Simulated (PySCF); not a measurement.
## How methods differ on the ionisation energy of Sg⁶³⁺

Sg⁶³⁺ [Kr] 4d7 (4F) → Sg⁶⁴⁺ [Kr] 4d6 (5D), as a difference of total energies. All numbers are calculated (PySCF 2.14, the spin-free X2C one-electron Hamiltonian (Gaussian nucleus), in an even-tempered Gaussian basis (18 s from 10 bohr⁻², ratio 2.5; 14 p from 13 bohr⁻², ratio 2.5; 8 d from 13 bohr⁻², ratio 2.5; 4 f from 60 bohr⁻², ratio 2.7; 3 g from 90 bohr⁻², ratio 2.7)). Correlated levels: outer shells: [Ar] 3d10 frozen; virtual orbitals above 40 to 60 times the deepest correlated orbital energy dropped. The calculations carry no spin-orbit coupling.

```tsv
method	ionisation energy (eV)
UHF	4402.7
MP2 (outer shells)	4402.9
SCS-MP2 (outer shells)	4403.0
CCSD (outer shells)	4402.9
CCSD(T) (outer shells)	4402.9
```

Spin-orbit coupling is strong in these open shells (close to jj coupling). The scalar numbers leave it out and a first-order estimate fails, so it can dominate the gap to the real levels.

Breit and QED terms and the two-electron picture change are absent.

For comparison: 4360 ± 19 eV (theoretical estimate listed by NIST; NIST Atomic Spectra Database, ionization energies).
